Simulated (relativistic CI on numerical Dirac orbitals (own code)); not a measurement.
## Sensitivity of the levels of Fr⁶⁰⁺ to α and to the nuclear radius

Calculated at this level of theory: Dirac-Coulomb-Breit CI, separate exchange-only KLI orbitals for each configuration, derivatives by finite differences, unscaled Slater integrals, QED left out (own radial code, finite nucleus).

CI space (outside the closed core [Ne]): 3s²3p⁶3d⁹, 3s²3p⁵3d¹⁰, 3s3p⁶3d¹⁰, 3s²3p⁶3d⁸4s, 3s²3p⁶3d⁸4p, 3s²3p⁴3d¹⁰4s, 3s²3p⁶3d⁸4d, 3s²3p⁴3d¹⁰4p. Levels of other configurations are missing.

With x = (α/α₀)² − 1 an excitation energy changes as ω = ω₀ + qx; K = 2q/ω₀ is the relative enhancement. Terms are leading LS components, so labels can repeat. The field-shift factor is F = δν/δ⟨r²⟩ for the transition from the lowest level.

Lowest level 3s²3p⁶3d⁹ ²D5/2.

```tsv
Level	ω₀ (cm⁻¹)	q (cm⁻¹)	K	F (GHz/fm²)
3s²3p⁶3d⁹ ²D3/2	1170755	1.199e+06	2.05	63.4
3s²3p⁵3d¹⁰ ²P°3/2	5051440	1.452e+06	0.575	143
3s²3p⁵3d¹⁰ ²P°1/2	10678878	9.027e+06	1.69	-2300
3s3p⁶3d¹⁰ ²S1/2	13263049	9.719e+06	1.47	-25800
3s²3p⁶3d⁸4s ⁴F9/2	19466956	-3.843e+06	-0.395	9620
3s²3p⁶3d⁸4s ²F7/2	19498411	-3.835e+06	-0.393	9600
3s²3p⁶3d⁸4s ²D5/2	19566745	-3.834e+06	-0.392	9620
3s²3p⁶3d⁸4s ²D3/2	19582846	-3.829e+06	-0.391	9610
3s²3p⁶3d⁸4s ²S1/2	19778419	-3.807e+06	-0.385	9620
3s²3p⁶3d⁸4p ⁴D°7/2	20527687	-3.574e+06	-0.348	1330
3s²3p⁶3d⁸4p ²G°9/2	20539128	-3.578e+06	-0.348	1330
3s²3p⁶3d⁸4p ²P°3/2	20622627	-3.567e+06	-0.346	1330
3s²3p⁶3d⁸4p ²F°5/2	20628618	-3.568e+06	-0.346	1330
```

At this charge energies of transitions that change n are usually good to better than 1 %, and those within a shell (Δn = 0) to a few per cent.
